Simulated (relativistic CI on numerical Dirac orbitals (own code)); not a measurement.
## Sensitivity of the levels of Mc⁶¹⁺ to α and to the nuclear radius

Calculated at this level of theory: Dirac-Coulomb-Breit CI, KLI orbitals optimised for each configuration, derivatives by finite differences, unscaled Slater integrals, QED left out (own radial code, finite nucleus).

Configurations in the expansion (outside the closed core [Ar] 3d10 4p6 4d10): 4s2.4f8, 4s.4f9, 4f10. Levels of other configurations are missing.

With x = (α/α₀)² − 1 an excitation energy changes as ω = ω₀ + qx; K = 2q/ω₀ is the relative enhancement. Terms are leading LS components, so labels can repeat. The field-shift factor is F = δν/δ⟨r²⟩ for the transition from the lowest level.

Lowest level 4s2.4f8 3H_6.

```csv
Level,ω₀ (cm⁻¹),q (cm⁻¹),K,F (GHz/fm²)
4s2.4f8 3F_4,17490,789.2,0.0902,1.27
4s2.4f8 3P_2,83531,13100,0.314,11.7
4s2.4f8 3P_0,184522,49250,0.534,34.2
4s2.4f8 5G_5,328757,357800,2.18,171
4s2.4f8 7F_6,329818,346100,2.1,167
4s2.4f8 5F_3,348786,359600,2.06,173
4s2.4f8 3M_10,370176,326000,1.76,166
4s2.4f8 5D_4,370629,346200,1.87,170
4s2.4f8 3I_7,382160,337500,1.77,169
4s2.4f8 5D_1,390042,370300,1.9,181
4s2.4f8 3K_8,403490,335900,1.67,172
4s2.4f8 3G_5,411871,344000,1.67,174
4s2.4f8 3L_9,412788,331300,1.61,171
4s2.4f8 3H_6,426593,338700,1.59,174
4s2.4f8 3H_5,428547,342300,1.6,175
4s2.4f8 3F_3,431739,350800,1.62,178
4s2.4f8 3I_7,443089,336200,1.52,175
4s2.4f8 3F_2,449671,352800,1.57,180
4s2.4f8 3P_2,476106,352000,1.48,182
4s2.4f8 5D_3,485427,355900,1.47,185
4s2.4f8 3H_4,486842,350400,1.44,183
4s2.4f8 3H_6,487827,346400,1.42,183
4s2.4f8 3K_8,492820,340900,1.38,182
```

At this charge energies of transitions that change n are usually good to better than 1 %, and those within a shell (Δn = 0) to a few per cent.
